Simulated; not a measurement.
The numbers below are computed, except where a source is named.
Problem. Valence configurations of Bh III (all share [Rn]). Code: a radial shooting solver on a logarithmic mesh with Libxc functionals. Model: Dirac Kohn-Sham, PBE, spin-unpolarised, spherical densities, finite nucleus; open shells are shared between the two j in proportion to 2j + 1; Fermi nuclear charge, rms radius 5.97 fm (estimated from 0.836 A^(1/3) + 0.57 fm). Order these by energy: 5f13.5 6d4 7s0.5 7p1; 5f14 6d4 7s0.5 7p0.5; 5f13.5 6d4 7s1 7p0.5; 5f14 6d4.5 7p0.5; 5f13 6d4 7s1 7p1; 5f14 6d5; 5f13 6d5 7s1; 5f14 6d4 7s1; 5f14 6d3 7s1 7p1; 5f12 6d5 7s2.

Solution. From the lowest, in eV above it: 5f14 6d4 7s1 0.000; 5f14 6d5 1.371; 5f14 6d4 7s0.5 7p0.5 4.396; 5f14 6d4.5 7p0.5 4.951; 5f14 6d3 7s1 7p1 8.222; 5f13.5 6d4 7s1 7p0.5 21.160; 5f13.5 6d4 7s0.5 7p1 25.788; 5f13 6d5 7s1 35.020; 5f13 6d4 7s1 7p1 44.382; 5f12 6d5 7s2 75.309. NIST lists [Rn] 5f14 6d4 7s1 as the ground configuration; this level of theory agrees among the configurations tried. The energies are those of spherical spin-averaged densities, not of single terms.

Time and hardware: 10 timed runs behind this took 0.22 to 0.23 s of wall time each (median 0.23 s), on one thread (processor not recorded).
